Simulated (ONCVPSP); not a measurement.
**How hard is this neptunium ONCV potential?**

Np, optimised norm-conserving Vanderbilt (ONCV), made with ONCVPSP 4.0.1 (PBE, scalar-relativistic). Core [Xe] 4f14 5d10, reference 5f4 6s2 6p6 6d1.5 7s1.5. Waves: 6s+7s: rc 2.45 bohr, ncon 3, nbas 6, qcut 5.6 1/bohr, 2 projectors; 6p: rc 2.45 bohr, ncon 4, nbas 8, qcut 5.6 1/bohr, 2 projectors, debl 1.4 Ha; 6d: rc 3.65 bohr, ncon 4, nbas 8, qcut 4 1/bohr, 3 projectors, debl 2.8 Ha; 5f: rc 1.10 bohr, ncon 4, nbas 8, qcut 8.8 1/bohr, 2 projectors, debl 1.7 Ha. Local part: polynomial inside 0.95 bohr (lpopt 5, dvloc0 0 Ha). Core correction: Teter function, fcfact 3.5, rcfact 1.8.

For each optimised wave give the share of its norm inside rc, the residual kinetic energy above qcut (Ha) and the cutoffs (Ha) for errors of 10, 1, 0.1 and 0.01 mHa per electron.

```csv
wave,norm inside rc,residual KE,10 mHa,1 mHa,0.1 mHa,0.01 mHa
6s,0.973,4.9e-07,7.5,10.2,12.2,13.7
7s,0.095,2.7e-07,5.6,9.2,11.5,13.2
6p,0.872,9.8e-07,4.2,9.9,12.3,13.9
p projector 2,0.074,2.4e-06,3.6,9.4,12.4,14.4
6d,0.666,2.6e-07,3.4,4.8,5.9,6.8
d projector 2,0.180,1.7e-04,5.2,6.5,9.3,18.5
d projector 3,0.145,5.0e-03,7.7,9.9,24.6,30.8
5f,0.379,3.2e-02,62.4,199.1,229.5,303.2
f projector 2,0.121,2.0e-02,42.3,81.1,263.8,302.0
```

The occupied waves need 199 Ha and 230 Ha for 1 and 0.1 mHa. Note: ghosts flagged at negative energy: s at -430.2 eV, p at -201.3 eV; GHOST(+) flagged for d at 117.6 eV. A true bound ghost makes a file unfit for plane-wave use.

The ONCVPSP run behind this needed 9.8 s of wall time on one thread (processor not recorded).
